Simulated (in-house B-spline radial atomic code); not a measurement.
## Ionising the radon ion Rn⁶²⁺ with different functionals

Computed with an all-electron radial atomic-structure program (B-spline basis): four-component Dirac-Coulomb Hamiltonian, Fermi nucleus of rms radius 5.6915 fm, spin-restricted, spherical fractional occupations for the functionals. The ionisation energy is the difference of two self-consistent energies, [Ar] 3d6 → [Ar] 3d5, without Breit or QED terms; ε is the level of the shell that loses the electron (mean over j). The electron is taken from both j subshells in proportion to 2j + 1, so the result is a j average, not the step between ground levels.

| method | rung | ΔSCF (eV) | -ε(3d) (eV) |
| --- | --- | --- | --- |
| LDA VWN5 | LDA | ? | ? |
| BP86 | GGA | 6872.2 | 6790.4 |
| OLYP | GGA | ? | ? |
| BLYP | GGA | 6871.7 | 6789.9 |

Q: What does OLYP give?

A: ΔSCF 6879.0 eV, and -ε(3d) = 6797.3 eV.

Q: What does LDA VWN5 give?

A: ΔSCF 6870.9 eV, and -ε(3d) = 6789.1 eV.

Q: How do they compare with the NIST value?

A: NIST lists 6807 eV ± 15 (tabulated theory, ground level to ground level). Errors run from +63.9 to +72.0 eV. The correlated functionals all miss on the same side by more than they spread, so the cause is common to them (Breit-QED terms, spin polarisation, the choice among j levels, multiplet and fine-structure energies, or a listed next ion that isn't the cheapest removal here) and closeness doesn't rank the functionals.

Timing: 4 timed runs behind this needed 0.48 to 0.77 s of wall time each, on one thread (processor not recorded).
